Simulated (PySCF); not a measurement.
PySCF input file for HOZn, SMILES [OH][Zn+], charge +1, PBE0/def2-TZVPD. The structure is a stationary point at B3LYP-D3(BJ)/def2-TZVP. The spin state was assumed, not searched. The isomer is the one that the SMILES or the coordinates give; other isomers of the formula were not compared.

```python
import numpy as np
from pyscf import gto, scf, dft, lo
from pyscf.data import radii
from pyscf.prop.polarizability import rks as pol

mol = gto.M(
    atom='''
    Zn   -0.00633883   -0.41931594    0.00000000
    O     0.11701876    1.34767135    0.00000000
    H    -0.74598532    1.79810745    0.00000000
    ''',
    basis='def2-TZVPD',
    charge=1,
    spin=0,
    symmetry=True,
    max_memory=1600,
    verbose=4,
)
mf = dft.RKS(mol, xc='pbe0').density_fit(auxbasis='def2-universal-jkfit')
mf.grids.level = 3
mf.conv_tol = 1e-10
mf.max_cycle = 100
mf.kernel()
mf.analyze()

# [left out here: the lines that compute and print the populations, bond orders, multipoles, ESP charges and polarizability]
```

It prints:

```
PySCF version 2.14.0

[INPUT] verbose = 4
[INPUT] num. atoms = 3
[INPUT] num. electrons = 38
[INPUT] charge = 1
[INPUT] spin (= nelec alpha-beta = 2S) = 0
[INPUT] symmetry True subgroup None
[INPUT] Mole.unit = angstrom
[INPUT] Symbol           X                Y                Z      unit          X                Y                Z       unit  Magmom
[INPUT]  1 Zn    -0.006338830000  -0.419315940000   0.000000000000 AA   -0.011978652650  -0.792392286265   0.000000000000 Bohr   0.0
[INPUT]  2 O      0.117018760000   1.347671350000   0.000000000000 AA    0.221133407836   2.546729757423   0.000000000000 Bohr   0.0
[INPUT]  3 H     -0.745985320000   1.798107450000   0.000000000000 AA   -1.409707947746   3.397930623040   0.000000000000 Bohr   0.0

nuclear repulsion = 82.8408947226856
point group symmetry = Cs
symmetry origin: [-6.78363224e-09  2.42272576e-09  0.00000000e+00]
symmetry axis x: [ 1.00000000e+00 -2.43321195e-09  0.00000000e+00]
symmetry axis y: [2.43321195e-09 1.00000000e+00 0.00000000e+00]
symmetry axis z: [0. 0. 1.]
num. orbitals of irrep A' = 68
num. orbitals of irrep A" = 32
number of shells = 36
number of NR pGTOs = 164
number of NR cGTOs = 100
basis = def2-TZVPD
ecp = {}


[settings echo left out]
init E= -1854.55100731681
HOMO (A') = -0.377303239204436  LUMO (A') = -0.174742749954689  gap/eV = 5.51195
cycle= 1 E= -1854.37053037619  delta_E= 0.18  |g|=  1.2  |ddm|= 1.76
HOMO (A") = -0.353873475038848  LUMO (A') = -0.347983366800797  gap/eV = 0.16028
cycle= 2 E= -1851.90044264099  delta_E= 2.47  |g|= 3.45  |ddm|= 3.27
HOMO (A") = -0.629154748763646  LUMO (A') = -0.411884158737621  gap/eV = 5.91223
cycle= 3 E= -1854.52933620793  delta_E= -2.63  |g|= 0.598  |ddm|= 2.96
HOMO (A") = -0.523407630144885  LUMO (A') = -0.401634806475805  gap/eV = 3.31361
cycle= 4 E= -1854.57570624297  delta_E= -0.0464  |g|= 0.263  |ddm|= 0.553
HOMO (A") = -0.541015213004596  LUMO (A') = -0.40808756379289  gap/eV = 3.61715
cycle= 5 E= -1854.58483955145  delta_E= -0.00913  |g|= 0.0491  |ddm|= 0.0947
HOMO (A") = -0.547372327190002  LUMO (A') = -0.403281554218125  gap/eV = 3.92091
cycle= 6 E= -1854.58536727471  delta_E= -0.000528  |g|= 0.0151  |ddm|= 0.0432
HOMO (A") = -0.549299318706373  LUMO (A') = -0.403068184774853  gap/eV = 3.97915
cycle= 7 E= -1854.58541270947  delta_E= -4.54e-05  |g|= 0.00175  |ddm|= 0.00945
HOMO (A") = -0.549477960973776  LUMO (A') = -0.402980128492203  gap/eV = 3.98641
cycle= 8 E= -1854.58541328124  delta_E= -5.72e-07  |g|= 0.000433  |ddm|= 0.00193
HOMO (A") = -0.549395693051936  LUMO (A') = -0.402987915989435  gap/eV = 3.98396
cycle= 9 E= -1854.58541332447  delta_E= -4.32e-08  |g|= 3.07e-05  |ddm|= 0.000453
HOMO (A") = -0.549391792290336  LUMO (A') = -0.402988264526137  gap/eV = 3.98384
cycle= 10 E= -1854.5854133246  delta_E= -1.38e-10  |g|= 7.63e-06  |ddm|= 2.58e-05
HOMO (A") = -0.549390707241291  LUMO (A') = -0.402988558185235  gap/eV = 3.98381
cycle= 11 E= -1854.58541332463  delta_E= -2.18e-11  |g|= 1.36e-06  |ddm|= 1.62e-05
HOMO (A") = -0.549391194550028  LUMO (A') = -0.402988429309424  gap/eV = 3.98382
Extra cycle  E= -1854.58541332462  delta_E= 5.23e-12  |g|= 3.04e-06  |ddm|= 3.48e-06
converged SCF energy = -1854.58541332462
**** SCF Summaries ****
Total Energy =                       -1854.585413324619822
Nuclear Repulsion Energy =              82.840894722685633
One-electron Energy =                -2740.317886894438743
Two-electron Energy =                  802.891578847133360
Two-electron Coulomb Energy =          882.444192925786410
DFT Exchange-Correlation Energy =      -79.552614078653079
HOMO-LUMO gap [eV] =                     3.983822159357523
Wave-function symmetry = A'
occupancy for each irrep:     A'   A"
                              14    5
**** MO energy ****
MO #1 (A' #1), energy= -347.937135176279 occ= 2
MO #2 (A' #2), energy= -42.670901125608 occ= 2
MO #3 (A' #3), energy= -37.6131150121242 occ= 2
MO #4 (A" #1), energy= -37.6126573495131 occ= 2
MO #5 (A' #4), energy= -37.6101703665948 occ= 2
MO #6 (A' #5), energy= -19.4455831101718 occ= 2
MO #7 (A' #6), energy= -5.22007885706854 occ= 2
MO #8 (A' #7), energy= -3.59657978075559 occ= 2
MO #9 (A" #2), energy= -3.59540253720967 occ= 2
MO #10 (A' #8), energy= -3.5932915491948 occ= 2
MO #11 (A' #9), energy= -1.22432550361862 occ= 2
MO #12 (A' #10), energy= -0.85744784745765 occ= 2
MO #13 (A" #3), energy= -0.848803467858778 occ= 2
MO #14 (A' #11), energy= -0.848488960633796 occ= 2
MO #15 (A" #4), energy= -0.847964857719284 occ= 2
MO #16 (A' #12), energy= -0.847892333391665 occ= 2
MO #17 (A' #13), energy= -0.698407319827517 occ= 2
MO #18 (A' #14), energy= -0.583182105774192 occ= 2
MO #19 (A" #5), energy= -0.549391194550028 occ= 2
MO #20 (A' #15), energy= -0.402988429309424 occ= 0
MO #21 (A' #16), energy= -0.234685898390246 occ= 0
MO #22 (A" #6), energy= -0.227014850803084 occ= 0
MO #23 (A' #17), energy= -0.162411798385946 occ= 0
MO #24 (A' #18), energy= -0.0984161936198579 occ= 0
MO #25 (A' #19), energy= -0.0782231013537501 occ= 0
MO #26 (A" #7), energy= -0.0726504386103626 occ= 0
MO #27 (A' #20), energy= -0.0639731180949382 occ= 0
MO #28 (A' #21), energy= -0.0375388192670975 occ= 0
MO #29 (A" #8), energy= -0.0286810482685755 occ= 0
MO #30 (A' #22), energy= -0.00936480224796296 occ= 0
MO #31 (A' #23), energy= -0.00364650521583261 occ= 0
MO #32 (A" #9), energy= 0.00689076277032186 occ= 0
MO #33 (A' #24), energy= 0.0396043985953707 occ= 0
MO #34 (A' #25), energy= 0.0652116657464386 occ= 0
MO #35 (A" #10), energy= 0.0785761350242655 occ= 0
MO #36 (A' #26), energy= 0.0836905111854803 occ= 0
MO #37 (A' #27), energy= 0.0915107862085603 occ= 0
MO #38 (A" #11), energy= 0.106489104986209 occ= 0
MO #39 (A' #28), energy= 0.121318424244694 occ= 0
MO #40 (A" #12), energy= 0.126513882018412 occ= 0
MO #41 (A' #29), energy= 0.15395593376004 occ= 0
MO #42 (A' #30), energy= 0.216827611190375 occ= 0
MO #43 (A' #31), energy= 0.289394206507133 occ= 0
MO #44 (A' #32), energy= 0.29940663836533 occ= 0
MO #45 (A" #13), energy= 0.313508620940063 occ= 0
MO #46 (A' #33), energy= 0.338853895479527 occ= 0
MO #47 (A" #14), energy= 0.38364645632854 occ= 0
MO #48 (A' #34), energy= 0.412990509800288 occ= 0
MO #49 (A" #15), energy= 0.52696549334104 occ= 0
MO #50 (A' #35), energy= 0.529232698484314 occ= 0
MO #51 (A' #36), energy= 0.632267722709891 occ= 0
MO #52 (A' #37), energy= 0.73492103593253 occ= 0
MO #53 (A' #38), energy= 0.826291242728892 occ= 0
MO #54 (A" #16), energy= 0.925964359818995 occ= 0
MO #55 (A' #39), energy= 0.930805837019101 occ= 0
MO #56 (A" #17), energy= 0.936924157604907 occ= 0
MO #57 (A' #40), energy= 1.05926409291811 occ= 0
MO #58 (A' #41), energy= 1.12364315175047 occ= 0
MO #59 (A" #18), energy= 1.37833112400066 occ= 0
MO #60 (A' #42), energy= 1.46367408861106 occ= 0
MO #61 (A' #43), energy= 1.56192959157858 occ= 0
MO #62 (A" #19), energy= 1.58312457175816 occ= 0
MO #63 (A' #44), energy= 1.60575165716274 occ= 0
MO #64 (A" #20), energy= 1.91948880077347 occ= 0
MO #65 (A' #45), energy= 1.96862585355777 occ= 0
MO #66 (A' #46), energy= 2.1081443210422 occ= 0
MO #67 (A" #21), energy= 2.11407679578746 occ= 0
MO #68 (A' #47), energy= 2.259003684968 occ= 0
MO #69 (A' #48), energy= 2.33246182866692 occ= 0
MO #70 (A" #22), energy= 2.58600113216603 occ= 0
MO #71 (A' #49), energy= 2.59775507450398 occ= 0
MO #72 (A' #50), energy= 2.77425866572792 occ= 0
MO #73 (A' #51), energy= 2.92042331121504 occ= 0
MO #74 (A' #52), energy= 3.63194292506802 occ= 0
MO #75 (A' #53), energy= 3.63806390184913 occ= 0
MO #76 (A" #23), energy= 4.49285607637678 occ= 0
MO #77 (A' #54), energy= 4.49735082520242 occ= 0
MO #78 (A" #24), energy= 4.53329225162871 occ= 0
MO #79 (A' #55), energy= 4.58989429932091 occ= 0
MO #80 (A' #56), energy= 4.67925230504137 occ= 0
MO #81 (A" #25), energy= 4.91058044159721 occ= 0
MO #82 (A' #57), energy= 4.95305927957457 occ= 0
MO #83 (A" #26), energy= 4.99864651177472 occ= 0
MO #84 (A' #58), energy= 5.06386726814736 occ= 0
MO #85 (A" #27), energy= 5.21987550622036 occ= 0
MO #86 (A' #59), energy= 5.22903587961049 occ= 0
MO #87 (A' #60), energy= 5.96789904795417 occ= 0
MO #88 (A" #28), energy= 6.11806945784688 occ= 0
MO #89 (A' #61), energy= 6.12813978334765 occ= 0
MO #90 (A' #62), energy= 6.15329287060868 occ= 0
MO #91 (A" #29), energy= 6.19913479553079 occ= 0
MO #92 (A' #63), energy= 6.19916775980338 occ= 0
MO #93 (A" #30), energy= 6.20145671309459 occ= 0
MO #94 (A' #64), energy= 6.20204958937487 occ= 0
MO #95 (A" #31), energy= 6.2589879292031 occ= 0
MO #96 (A' #65), energy= 6.31983712818004 occ= 0
MO #97 (A" #32), energy= 6.33671238748518 occ= 0
MO #98 (A' #66), energy= 6.64826112785953 occ= 0
MO #99 (A' #67), energy= 6.82943156512181 occ= 0
MO #100 (A' #68), energy= 43.4588502030242 occ= 0
 ** Mulliken pop on meta-lowdin orthogonal AOs  **
 ** Mulliken pop  **
pop of  0 Zn 1s           1.99998
pop of  0 Zn 2s           1.99975
pop of  0 Zn 3s           1.99922
pop of  0 Zn 4s           0.51475
pop of  0 Zn 5s           0.01270
pop of  0 Zn 6s           0.00105
pop of  0 Zn 2px          1.99997
pop of  0 Zn 2py          1.99997
pop of  0 Zn 2pz          1.99997
pop of  0 Zn 3px          1.99992
pop of  0 Zn 3py          1.99988
pop of  0 Zn 3pz          1.99993
pop of  0 Zn 4px          0.00667
pop of  0 Zn 4py          0.00852
pop of  0 Zn 4pz          0.01997
pop of  0 Zn 5px          0.00230
pop of  0 Zn 5py          0.00177
pop of  0 Zn 5pz          0.00426
pop of  0 Zn 6px          0.00035
pop of  0 Zn 6py          0.00025
pop of  0 Zn 6pz          0.00064
pop of  0 Zn 7px          0.00007
pop of  0 Zn 7py          0.00004
pop of  0 Zn 7pz          0.00015
pop of  0 Zn 3dxy         1.99819
pop of  0 Zn 3dyz         1.99817
pop of  0 Zn 3dz^2        1.99294
pop of  0 Zn 3dxz         1.99958
pop of  0 Zn 3dx2-y2      1.97874
pop of  0 Zn 4dxy         0.00051
pop of  0 Zn 4dyz         0.00087
pop of  0 Zn 4dz^2        0.00008
pop of  0 Zn 4dxz         0.00003
pop of  0 Zn 4dx2-y2      0.00016
pop of  0 Zn 5dxy         0.00066
pop of  0 Zn 5dyz         0.00051
pop of  0 Zn 5dz^2        0.00035
pop of  0 Zn 5dxz         0.00031
pop of  0 Zn 5dx2-y2      0.00050
pop of  0 Zn 6dxy         0.00034
pop of  0 Zn 6dyz         0.00012
pop of  0 Zn 6dz^2        0.00009
pop of  0 Zn 6dxz         0.00008
pop of  0 Zn 6dx2-y2      0.00014
pop of  0 Zn 4f-3         0.00003
pop of  0 Zn 4f-2         0.00002
pop of  0 Zn 4f-1         0.00002
pop of  0 Zn 4f+0         0.00001
pop of  0 Zn 4f+1         0.00000
pop of  0 Zn 4f+2         0.00002
pop of  0 Zn 4f+3         0.00003
pop of  1 O 1s            1.99996
pop of  1 O 2s            1.77175
pop of  1 O 3s            0.00368
pop of  1 O 4s            0.00071
pop of  1 O 5s            0.00085
pop of  1 O 6s            0.00057
pop of  1 O 2px           1.59842
pop of  1 O 2py           1.45934
pop of  1 O 2pz           1.95309
pop of  1 O 3px           0.00364
pop of  1 O 3py           0.00224
pop of  1 O 3pz           0.00842
pop of  1 O 4px           0.00051
pop of  1 O 4py           0.00307
pop of  1 O 4pz           0.00002
pop of  1 O 5px           0.00028
pop of  1 O 5py           0.00193
pop of  1 O 5pz           0.00047
pop of  1 O 3dxy          0.00376
pop of  1 O 3dyz          0.00215
pop of  1 O 3dz^2         0.00280
pop of  1 O 3dxz          0.00222
pop of  1 O 3dx2-y2       0.00572
pop of  1 O 4dxy          0.00178
pop of  1 O 4dyz          0.00238
pop of  1 O 4dz^2         0.00073
pop of  1 O 4dxz          0.00058
pop of  1 O 4dx2-y2       0.00124
pop of  1 O 5dxy          0.00166
pop of  1 O 5dyz          0.00207
pop of  1 O 5dz^2         0.00023
pop of  1 O 5dxz          0.00012
pop of  1 O 5dx2-y2       0.00010
pop of  1 O 4f-3          0.00032
pop of  1 O 4f-2          0.00002
pop of  1 O 4f-1          0.00015
pop of  1 O 4f+0          0.00014
pop of  1 O 4f+1          0.00023
pop of  1 O 4f+2          0.00001
pop of  1 O 4f+3          0.00002
pop of  2 H 1s            0.59560
pop of  2 H 2s            0.00900
pop of  2 H 3s            0.00639
pop of  2 H 2px           0.00125
pop of  2 H 2py           0.00176
pop of  2 H 2pz           0.00330
pop of  2 H 3px           0.00019
pop of  2 H 3py           0.00018
pop of  2 H 3pz           0.00039
 [note: PySCF takes these on meta-Lowdin orbitals]
 ** Mulliken atomic charges  **
charge of    0Zn =      1.45543
charge of    1O =     -0.83736
charge of    2H =      0.38193

WARN: System has nonzero charge 1; the dipole moment is origin-dependent.
Location of origin: [0. 0. 0.]

Dipole moment(X, Y, Z, Debye): -1.28767, -3.86515,  0.00000
Mulliken charges [ 0.9575 -0.3406  0.3831] spin [0. 0. 0.]
lowdin charges [ 1.305  -0.3315  0.0265] spin [0. 0. 0.]
meta_lowdin charges [ 1.4554 -0.8374  0.3819] spin [0. 0. 0.]
IAO charges [ 1.503  -0.9067  0.4036] spin [0. 0. 0.]
bond order Zn1-O2: Mayer 1.246, Wiberg (Lowdin) 1.385
bond order Zn1-H3: Mayer 0.010, Wiberg (Lowdin) 0.136
bond order O2-H3: Mayer 0.878, Wiberg (Lowdin) 1.352
dipole / D [-1.2877 -3.8652  0.    ] traceless quadrupole (Buckingham) / D A [[-0.6248 -4.6291  0.    ]
 [-4.6291  4.1301  0.    ]
 [ 0.      0.     -3.5053]]
ESP charges [ 1.3129 -0.6529  0.3399]
Isotropic polarizability 21.9609442004
Polarizability anisotropy 16.2510342316
 [note: both in bohr^3; this anisotropy is formed from the diagonal elements only and leaves out the xy element, 1.35, so it is slightly below the rotation-invariant value]
```

Self-consistency was reached.
